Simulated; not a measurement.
Exchange energies: the exact (Fock) value of the Kohn-Sham orbitals and density-functional approximations, as 100 (|E| - |E exact|)/|E exact|, negative where the magnitude is too small. Species: N3+ [He] 2s2; Tc [Kr] 4d5 5s2; Mc [Rn] 5f14 6d10 7s2 7p3. Method: non-relativistic Kohn-Sham, exchange-only LDA, spin-polarised, spherical densities, point nucleus; computed with a radial shooting solver on a logarithmic mesh with Libxc functionals. Every spin shell is full or empty, so the densities are truly spherical. Functionals are evaluated on that one density, not self-consistently.

exact (hartree): N3+ -5.09288; Tc -124.147; Mc -620.246
LDA: N3+ -12.74; Tc -5.13; Mc -3.25
B88: N3+ -0.13; Tc +0.07; Mc +0.01
PW91: N3+ -0.60; Tc +0.04; Mc 0.00
PW86: N3+ +0.76; Tc -0.06; Mc -0.53
AM05: N3+ -10.06; Tc -4.75; Mc -3.11
SOGGA: N3+ -5.37; Tc -2.37; Mc -1.59
B86b: N3+ -0.07; Tc +0.06; Mc -0.06
EV93: N3+ +4.58; Tc -0.15; Mc -0.63
revTPSS: N3+ +0.31; Tc -0.85; Mc -0.90
SCAN: N3+ -0.34; Tc +0.23; Mc -0.08
r2SCAN: N3+ -0.42; Tc -0.05; Mc -0.29
MS2: N3+ +0.57; Tc -0.50; Mc -0.71
Tao-Mo: N3+ +0.68; Tc -0.73; Mc -0.85
TASK: N3+ -2.88; Tc -2.33; Mc -1.61
MVS: N3+ -0.59; Tc +0.05; Mc -0.01

Timing: 3 timed runs behind this took 0.11 to 0.53 s of wall time each, on one thread (processor not recorded).
